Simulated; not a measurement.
One change: `CC1=CC(C(F)(F)F)=[O+][Ti-]([OH])([Cl])([Cl])[O]1` becomes `CC1=CC(C(F)(F)F)=[O+][Ti-]([F])([F])([Cl])[O]1`.

PBE0-D4/def2-TZVP geometries, multiplicity 1. Each molecule was computed in one conformer, which needn't be the lowest.

Scalar relativity is left out up to krypton.

```csv
property,`CC1=CC(C(F)(F)F)=[O+][Ti-]([OH])([Cl])([Cl])[O]1`
LUMO energy (B3LYP/def2-TZVPP) / eV,-3.33
size of the dipole moment (PBE/def2-TZVPP) / D,6.65
size of the dipole moment (ωB97M-V/def2-TZVPP) / D,7.09
HOMO–LUMO gap (PBE0/def2-TZVPP) / eV,5.15
HOMO energy (B3LYP/def2-TZVPP) / eV,-8.05
size of the dipole moment (B3LYP/def2-TZVPP) / D,6.98
```

Give the same properties after the change, and the shifts. (An estimate is asked.)

Computed: 
```csv
property,`CC1=CC(C(F)(F)F)=[O+][Ti-]([F])([F])([Cl])[O]1`,shift
LUMO energy (B3LYP/def2-TZVPP) / eV,-3.47,-0.14
size of the dipole moment (PBE/def2-TZVPP) / D,5.75,-0.90
size of the dipole moment (ωB97M-V/def2-TZVPP) / D,6.05,-1.04
HOMO–LUMO gap (PBE0/def2-TZVPP) / eV,5.25,0.10
HOMO energy (B3LYP/def2-TZVPP) / eV,-8.29,-0.24
size of the dipole moment (B3LYP/def2-TZVPP) / D,6.10,-0.88
```

With PBE0 the HOMO falls by 0.22 eV and the LUMO falls by 0.12 eV, so the gap widens by about 0.10 eV. PBE moves the HOMO by -0.24 eV and ωB97M-V by -0.20 eV. Dipoles are sizes alone; their direction can turn.

B3LYP here is the variant with VWN-RPA as its local correlation; programs differ in this.

Wall times of runs on species here (18 to 19 atoms): PBE0-D4/def2-TZVPP single point (2 runs), 2.4 s each; B97M-V/def2-TZVPP single point (2 runs), 2.8 to 3.3 s each; wB97M-V/def2-TZVPP single point (2 runs), 4 to 4.7 s each; PBE0-D4/def2-TZVP relaxation (2 runs), 19 to 40 s each. They ran on one NVIDIA H100 GPU, with 11 threads of AMD EPYC 7R13. The hosts were shared, so the times are rough. The program was a development build.
